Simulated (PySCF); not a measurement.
Computed shifts of a molecule C2H4GeN2, PBE/pcSseg-1 (PySCF), GIAO, gas phase, equivalent atoms averaged, in ppm (number of nuclei): ¹⁵N: 412.2 (1), 349.5 (1). ¹³C: 213.3 (1), 121.7 (1). ¹H: 9.83 (1), 4.75 (3). References: ¹⁵N against NH3 (σ = 267.0 ppm); ¹³C against TMS (σ = 182.0 ppm); ⁷³Ge against GeH4 (σ = 1614.4 ppm); ¹H against TMS (σ = 31.49 ppm), references at their B3LYP-D3(BJ)/def2-TZVP geometries, non-relativistic. The structure is a stationary point at PBE0-D3(BJ)/def2-SVP. Other conformers were not sampled.

Which molecule gave these data?
A) C1=[N][GeH2][N]=C1
B) N#C/C=[N]\[GeH3]
C) N#C/N=[CH]\[GeH3]
D) [CH]1=NC=[N][GeH2]1

C, N#C/N=[CH]\[GeH3]
